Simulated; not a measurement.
System: GaOFH2, charge 0, singlet. GaOFH2 (SMILES [OH][GaH][F]).
B3LYP-D3(BJ)/def2-TZVP minimum from the program:
```
Ga
F 1 1.7673
O 1 1.7803 2 113.20
H 3 0.9636 1 113.42 2 0.00
H 1 1.5379 2 121.26 4 180.00
```
Charge 0, spin multiplicity 1.

Total energies in hartree. UHF or UKS for unpaired electrons; spin-orbit terms are left out. Cores are frozen in correlated methods (noble-gas shells, and filled d and f shells in the p block). No relativity. Where a partner has so few electrons that a lower coupled-cluster level is exact, that level stands in.

| species | HF/cc-pVTZ | CCSD(T)/cc-pVTZ | HF/cc-pVQZ | CCSD(T)/cc-pVQZ | CCSDT(Q)/cc-pVTZ |
|---|---|---|---|---|---|
| 1: GaOFH2 (SMILES [OH][GaH][F]) | -2098.89416 | -2099.50138 | -2098.91476 | -2099.56984 | -2099.50253 |
| 2: Ga (doublet) | -1923.26189 | -1923.30928 | -1923.26422 | -1923.31345 | -1923.30958 |
| 3: H (doublet) | -0.49981 | -0.49981 | -0.49995 | -0.49995 | -0.49981 |
| 4: F (doublet) | -99.40552 | -99.62036 | -99.41377 | -99.65026 | -99.62061 |
| 5: O (triplet) | -74.81176 | -74.97396 | -74.81729 | -74.99357 | -74.97430 |

**Question.** Work out the atomisation energy (electronic, to ground-state atoms) in kcal/mol: take Hartree-Fock from cc-pVQZ, extrapolate the CCSD(T) correlation energy as X^-3 (X = 3, 4), and add CCSDT(Q) - CCSD(T) in cc-pVTZ. 1 hartree = 627.51 kcal/mol.

**Answer.** 
Species 1: correlation (64·(-0.65508) - 27·(-0.60722))/37 = -0.69000; step -0.00115; E1 = -2098.91476 + (-0.69000) + (-0.00115) = -2099.60591
Species 2: correlation (64·(-0.04923) - 27·(-0.04739))/37 = -0.05057; step -0.00030; E2 = -1923.26422 + (-0.05057) + (-0.00030) = -1923.31509
Species 3: correlation (64·(0.00000) - 27·(0.00000))/37 = 0.00000; step +0.00000; E3 = -0.49995 + (0.00000) + (+0.00000) = -0.49995
Species 4: correlation (64·(-0.23649) - 27·(-0.21484))/37 = -0.25229; step -0.00025; E4 = -99.41377 + (-0.25229) + (-0.00025) = -99.66631
Species 5: correlation (64·(-0.17628) - 27·(-0.16220))/37 = -0.18655; step -0.00034; E5 = -74.81729 + (-0.18655) + (-0.00034) = -75.00418
-1·E1 +1·E2 +2·E3 +1·E4 +1·E5 = 0.62043 hartree = 389.3 kcal/mol.
